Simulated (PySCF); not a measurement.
Ligand series L-Au-X. Gas-phase values, no solvent. One relaxed conformer stands for each flexible species; it need not be the lowest. Multiplicities are imposed; where one is given, others were not computed.

The charge on the central atom (Mulliken) from two functionals at the same geometries (PBE-D3(BJ)/def2-SVP), both in PySCF: PBE-D3(BJ)/def2-TZVP and TPSSh-D3(BJ)/def2-TZVP. 

| species | PBE-D3(BJ)/def2-TZVP (e) |
|---|---|
| L = CO, X = H ([Au(CO)(H)]) | 0.09 |
| L = CO, X = CN ([Au(CO)(CN)]) | 0.27 |
| L = H2O, X = CH3 | -0.01 |
| L = CNH, X = CH3 | 0.14 |

Task: What does TPSSh-D3(BJ)/def2-TZVP give for each?

Result: 
- L = CO, X = H ([Au(CO)(H)]): 0.12
- L = CO, X = CN ([Au(CO)(CN)]): 0.30
- L = H2O, X = CH3: 0.03
- L = CNH, X = CH3: 0.16
Over these rows, drawn at random from the members with no instability flagged (it was tested for open shells, ions and some series alone), PBE minus TPSSh-D3(BJ): mean -0.03 e, from -0.04 e to -0.02 e.
